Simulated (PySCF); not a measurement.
## Relativistic effects on the NMR shieldings of SMILES [O+]#[C-]->[Tc]([SH])(<-[C-]#[O+])(<-[C-]#[O+])(<-[C-]#[O+])<-[C-]#[O+], C5HO5STc

Bonds: Tc1-S2 2.518 Å, Tc1-C4 1.935 Å, Tc1-C6 1.996 Å, Tc1-C8 1.990 Å, Tc1-C10 1.995 Å, Tc1-C12 1.991 Å, C4-O5 1.145 Å, C6-O7 1.136 Å, C8-O9 1.137 Å, C10-O11 1.136 Å, C12-O13 1.137 Å. S2 carries H3.

Method: GIAO shieldings at PBE0/pcSseg-1 (x2c-TZVPall-2c with s functions decontracted on Tc), no solvent, Gaussian nuclear model, PBE0-D3(BJ)/def2-SVP geometry; PySCF 2.14.0.

Equivalent atoms are averaged.

Isotropic shieldings, spin-free X2C:
```tsv
atoms	σ (ppm)
Tc1	560
O5	-78.3
O7/O9/O11/O13	-95.4
C4	-30.1
C6/C8/C10/C12	-32.3
H3	33.74
```

(1) Give the shieldings of the two-component calculation and the changes.

(2) How much does spin–orbit coupling lower the total energy, and what happens to the HOMO–LUMO gap?

Results:

(1) 
| atoms | place against the nearest atom past Zn | spin change | σ, full (ppm) |
| --- | --- | --- | --- |
| Tc1 | itself | +492 | 1052 |
| O5 | 2 bonds away | +0.5 | -77.7 |
| O7/O9/O11/O13 | 2 bonds away | +1.1 | -94.2 |
| C4 | bonded | +9.0 | -21.1 |
| C6/C8/C10/C12 | bonded | +8.2 | -24.1 |
| H3 | 2 bonds away | +0.57 | 34.31 |

Spin change: spin–orbit X2C less spin-free X2C; at a heavy nucleus it also holds the spin-dependent field terms, which shield all compounds of the element alike (a few ppm at F already). Among H and C the largest spin change is at C4 (bonded): shielded by 9.0 ppm, so its chemical shift falls against a spin-free estimate.

(2) With screened-nuclear spin–orbit coupling the energy falls by 8.4 eV, nearly all of it in the cores of the heavy atoms; the gap stays at 4.20 eV.

Timing: of two timed runs behind this (inputs of 13 atoms), the shorter took 2.7 min of wall time and the longer 8.6 min, on one thread of AMD EPYC 7R43. The hosts were shared with other jobs.
